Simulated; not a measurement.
Two isomers of CH4BNO: A = `N=CBO`, B = `BN=CO`.

Isolated molecules relaxed with PBE0-D4/def2-TZVP; ΔE leaves out vibrations. CCSD(T)/CBS is the MP2 limit (def2-TZVPP, def2-QZVPP) plus CCSD(T) − MP2 in def2-TZVPP, frozen cores. DFT in def2-TZVPP. B3LYP here is the variant with VWN-RPA as its local correlation; programs differ in this. One conformer a species, not always the lowest.

Task: Which is lower in electronic energy at CCSD(T)/CBS, and by how much? (An estimate is asked.)

Result: the program gave: A, by 15.1 kcal/mol.

Task: Give E(B) − E(A) in kcal/mol with MP2/def2-TZVPP, HF/def2-TZVPP, B3LYP-D4, PBE0-D4, CCSD(T)/def2-TZVPP, PBE-D4, r2SCAN-D4. (Estimate.)

Result: The calculation gave: MP2/def2-TZVPP 14.1, HF/def2-TZVPP 13.7, B3LYP-D4 10.2, PBE0-D4 10.0, CCSD(T)/def2-TZVPP 15.0, PBE-D4 8.2, r2SCAN-D4 9.2. None reverses the order clearly.

Task: Does the order hold for the free energy at 298.15 K (harmonic terms from PBE0-D4)? (An estimate is asked.)

Result: Computed: Yes: G(B) − G(A) = +13.5 kcal/mol, for one conformer each.

Largest T1 diagnostic: 0.015.

Leaving LDA and LC-ωPBE aside and taking each functional with its dispersion term where it has one, the values, not all of them listed here, spread over 4.7 kcal/mol, from PBE-D4 to ωB97M-V. LDA lies −2.0 kcal/mol from PBE without D4. At CCSD(T), def2-SVP lies −0.9 kcal/mol from the extrapolated value and def2-TZVPP −0.2 kcal/mol.

Wall-clock times of runs on species here (8 atoms): PBE-D4/def2-TZVPP single point (2 runs), 2.3 to 3.1 s each; B3LYP-D4/def2-TZVPP single point (2 runs), 2.8 to 4.3 s each; wB97M-V/def2-TZVPP single point (2 runs), 8.5 to 14 s each; PBE0-D4/def2-TZVP vibrational analysis (2 runs), 78 s to 2 min each. They ran on 2 threads of Arm Neoverse N1 or Arm Neoverse V1. The hosts were shared with other jobs. The program was a development build.
